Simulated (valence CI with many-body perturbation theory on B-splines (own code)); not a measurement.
The numbers below are computed, except where a source is named.
**Sensitivity of CI+MBPT for Lv34+**

Method: configuration interaction combined with many-body perturbation theory (CI+MBPT): four valence electrons over a frozen Dirac-Fock core [Xe] 4f14 5d10, a basis of 5 s, 5 p, 5 d, 5 f, 2 g functions for each j, with the one-electron correlation potential Σ1 (screened to all orders), the two-electron term Σ2, the three-electron term Σ3, Breit, model QED; selected single and double excitations, second order for the rest (own B-spline code, finite nucleus).

No measured spectrum was set against this ion. As an estimate, large intervals hold to a few tenths of a per cent, small ones and those within an open d or f shell to about a per cent. The start configuration was taken from a lighter ion of the sequence.

The reference run has the lowest level (5f5/2^4) J=4 and an ionisation energy of 1032.17 eV. Its largest variational space holds 9404 state functions.

Levels are named by their leading jj configuration (3d3/2^4 stands for four electrons in 3d with j = 3/2), which in mixed levels can hold well under half, so a name can repeat and another be missing. Letters in brackets count levels of one name in rising energy.

Changed runs:
A. size limit of the variational space 10000 → 3000; second order for the rest on → off; scale of Σ2 1 → 0.8
B. scale of Σ2 1 → 0
C. correlating orbitals by l 2 2 3 3 2 → 6 2 1 0 1
D. factor on the speed of light 1 → 0.9 (bad on purpose)

Excitation energies of the reference run in cm⁻¹, and shifts in cm⁻¹:

```tsv
Level	Reference	A	B	C
(5f5/2^4) J=2	22334	+205	+958	-8.8
(5f5/2^4) J=0	70919	+452	+2419	+56
(5f5/2^3 5f7/2) J=5 [a]	73767	-243	-1146	-59
(5f5/2^3 5f7/2) J=4 [a]	87183	-119	-752	-41
(5f5/2^3 5f7/2) J=1 [a]	91445	-135	-541	-118
(5f5/2^3 5f7/2) J=6 [a]	95584	-20	-66	+81
(5f5/2^3 5f7/2) J=3 [a]	98985	-94	-663	-46
(5f5/2^3 5f7/2) J=2 [a]	99808	+16	+27	-97
(5f5/2^3 5f7/2) J=7	100004	+200	+1178	+184
(5f5/2^3 5f7/2) J=3 [b]	102472	+81	+278	-87
(5f5/2^3 5f7/2) J=8	103139	+317	+1912	+259
(5f5/2^3 5f7/2) J=2 [b]	109163	-84	-649	-27
Ionisation energy (eV)	1032.17	-0.81	-3.95	+0.06
```

Run D ends with another lowest level, (5f5/2^2 6s^2) J=4, and an ionisation energy of 1037.59 eV.

Cost: 5 timed runs behind this needed 90 s to 2 min of wall time each (median 1.9 min), on one thread of Arm Neoverse N1. The hosts were shared with other jobs.
